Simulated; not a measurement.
Two structures of C$_{3}$H$_{12}$GaSi, doublet, reached by relaxing down either side of one saddle point (PBE0-D4/def2-TZVP). Energies are electronic, without zero-point energy. Program: an electronic-structure code. Basis: def2-TZVPP and def2-QZVPP. Cores are frozen in the correlated methods; orbitals are unrestricted. Filled d shells of the heavier atoms are correlated. The def2 sets are not built for correlating such inner shells, so the correlated values are less sure here. Extrapolation: Hartree–Fock as exp(−7.88 √X), correlation as X^−2.97. First:

H1  (-1.588, 2.012, 0.501)
C2  (-0.644, 1.761, 0.989)
Ga3  (0.407, 0.419, -0.037)
C4  (1.824, -0.625, 0.891)
C5  (0.382, 0.474, -2.026)
Si6  (-1.542, -1.590, 0.146)
H7  (-0.055, 2.683, 1.052)
H8  (-0.849, 1.436, 2.011)
H9  (2.083, -1.541, 0.357)
H10  (2.729, -0.009, 0.940)
H11  (1.549, -0.880, 1.916)
H12  (-0.593, 0.763, -2.423)
H13  (1.105, 1.229, -2.357)
H14  (0.678, -0.477, -2.473)
H15  (-1.748, -1.840, 1.593)
H16  (-0.986, -2.769, -0.563)
H17  (-2.753, -1.046, -0.516)
(Å)

Second:

```xyz
17
angstrom
H -0.6078 -1.3568 -0.1723
C -0.6358 1.5845 0.9561
Ga 0.6887 0.5658 -0.0606
C 2.0850 -0.4147 0.9315
C 0.7024 0.7415 -2.0264
Si -2.0232 -1.3613 0.3153
H -1.3862 2.2249 0.4959
H -0.6785 1.5998 2.0437
H 2.4410 -1.2851 0.3770
H 2.9451 0.2416 1.0974
H 1.7292 -0.7432 1.9101
H -0.2914 0.9670 -2.4185
H 1.3653 1.5625 -2.3169
H 1.0738 -0.1638 -2.5108
H -2.0370 -1.1404 1.7794
H -2.5781 -2.7041 -0.0000
H -2.7926 -0.3181 -0.4007
```

**Question.** Which bonds change from the first to the second?

**Answer.** C₃H₁₂GaSi ([CH3][Ga]([CH3])([CH3])[SiH3]) → C₃H₈Ga ([CH2][Ga]([CH3])[CH3]) + SiH₄; bonds formed: H1–Si6; bonds broken: H1–C2, Ga3–Si6.

**Question.** Give the saddle point's structure and its height above each. (An estimate is asked for; the value comes from the calculation.)

**Answer.** The calculation gives: 100.0 kJ/mol above the first and 48.2 kJ/mol above the second (CCSD(T) at an estimated basis limit (MP2 extrapolated from triple and quadruple zeta, plus CCSD(T) − MP2 in triple zeta)).
```tsv
atom	x (Å)	y (Å)	z (Å)
H1	-1.5579	-0.1911	0.6333
C2	-0.6881	1.0979	0.7682
Ga3	0.9440	0.6158	-0.1840
C4	2.4139	-0.2322	0.8214
C5	1.0518	0.9113	-2.1304
Si6	-2.6182	-1.4210	0.6067
H7	-1.4203	1.7697	0.3208
H8	-0.7144	1.1326	1.8571
H9	3.0242	-0.8778	0.1869
H10	3.0722	0.5399	1.2324
H11	2.0380	-0.8179	1.6632
H12	0.1883	1.4534	-2.5187
H13	1.9563	1.4691	-2.3878
H14	1.1151	-0.0497	-2.6503
H15	-2.9300	-1.8479	1.9964
H16	-2.0085	-2.5580	-0.1361
H17	-3.8665	-0.9940	-0.0790
```

The T1 diagnostic stays at or below 0.014. ⟨S²⟩ of the unrestricted Hartree–Fock references: 0.75 to 0.78 (a pure state has 0.75).

Radical steps of this kind take place in plasma deposition and etching.

Labels in which every atom is bracketed show which atoms are joined, not bond orders.

For scale, one of the runs: CCSD(T)/def2-TZVPP, 351 basis functions, launched by `dft run in.yaml --threads 4 --pin off --events-out ev --progress --plain --max-ram 66560MiB --backend cuda --devices 0, --max-vram 37GiB`. Hardware: 4 CPU threads of an AMD EPYC 7R13 and a share of one NVIDIA H100, shared host. Wall time 59 s; peak host memory 0.88 GiB.
